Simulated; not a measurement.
The numbers below are computed, except where a source is named.
Ionisation ladder of lanthanum, from La XIX to La XXVIII. Each ion is in the ground configuration listed by NIST, and IE = E(next ion) - E(this ion). Code: a radial shooting solver on a logarithmic mesh with Libxc functionals. Model: Dirac Kohn-Sham, LDA (Slater exchange, Perdew-Wang correlation), spin-unpolarised, spherical densities, point nucleus; open shells are shared between the two j in proportion to 2j + 1.

species        configuration  IE, Delta-SCF (eV)  -e(HOMO) (eV)   HOMO  IE, NIST (eV)    kind  error (eV)
La XIX              [Kr] 4d3              496.84         478.43  4d5/2            498  theory        -1.2
La XX               [Kr] 4d2              530.83         512.06  4d5/2            533  theory        -2.2
La XXI              [Kr] 4d1              565.45         546.31  4d5/2            566  theory        -0.6
La XXII                 [Kr]              705.69         680.20  4p3/2            696  theory        +9.7
La XXIII   [Ar] 3d10 4s2 4p5              742.29         716.42  4p3/2            731  theory       +11.3
La XXIV    [Ar] 3d10 4s2 4p4              779.27         753.03  4p3/2            770  theory        +9.3
La XXV     [Ar] 3d10 4s2 4p3              816.59         790.02  4p3/2            806  theory       +10.6
La XXVI    [Ar] 3d10 4s2 4p2              854.20         827.31  4p3/2            865  theory       -10.8
La XXVII   [Ar] 3d10 4s2 4p1              891.99         864.85  4p3/2            906  theory       -14.0
La XXVIII      [Ar] 3d10 4s2              1004.5         985.26  4s1/2            995  theory        +9.5

Reference values: NIST Atomic Spectra Database (exp. = measured, semi-emp. = semi-empirical, theory = theoretical value adopted there). The ionisation energy per charge of the ion left behind rises most, in proportion, at La XXII ([Kr]), from 26.926 to 32.077 eV. Spin polarisation and multiplet splitting are left out, so open shells lie too high by an amount that depends on their filling. Sharing an open shell by 2j + 1 raises it above the true ground level by a part of the spin-orbit splitting, which enters the differences from NIST.

Beside tabulated values, note that spin-unpolarised runs miss the spin-polarisation part of the exchange energy of open shells.

Cost: 11 timed runs behind this needed 0.08 to 2.6 s of wall time each (median 0.1 s), on one thread (processor not recorded).
